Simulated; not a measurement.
The radium ion Ra71+, configuration [Ne] 3s2 3p5 (the NIST ground configuration). All-electron calculation, Dirac Kohn-Sham, PBE, spin-unpolarised, spherical densities, finite nucleus; open shells are shared between the two j in proportion to 2j + 1; Fermi nuclear charge, rms radius 5.7211 fm. Program: a radial shooting solver on a logarithmic mesh with Libxc functionals.

Normalised radial functions P(r) = r R(r) (large component), r in bohr:

r,2p3/2,3s1/2
0.0005693,0.0067,0.3592
0.000784,0.0121,0.4496
0.001088,0.0223,0.5602
0.001499,0.0401,0.6850
0.002064,0.0718,0.8222
0.002865,0.1290,0.9644
0.003946,0.2257,1.0825
0.005434,0.3880,1.1430
0.007543,0.6593,1.0870
0.01039,1.0696,0.8457
0.01431,1.6584,0.3573
0.01986,2.4375,-0.3982
0.02735,3.2568,-1.2257
0.03766,3.8750,-1.7549
0.05228,3.9278,-1.4296
0.072,3.1959,0.0038
0.09915,1.9339,1.9306
0.1376,0.7592,2.9556
0.1895,0.1734,2.2603
0.261,0.0184,0.9072
0.3624,0.0006,0.1572
0.499,0.0000,0.0099

2p3/2: eigenvalue -21253 eV, 0 radial nodes, <r> = 0.0582 bohr, 90 % of the charge inside 0.0943 bohr. 3s1/2: eigenvalue -9898.0 eV, 2 radial nodes at r = 0.0169, 0.0720 bohr, <r> = 0.148 bohr, 90 % of the charge inside 0.216 bohr.

Cost: the run behind this took 0.07 s on one thread (processor not recorded).
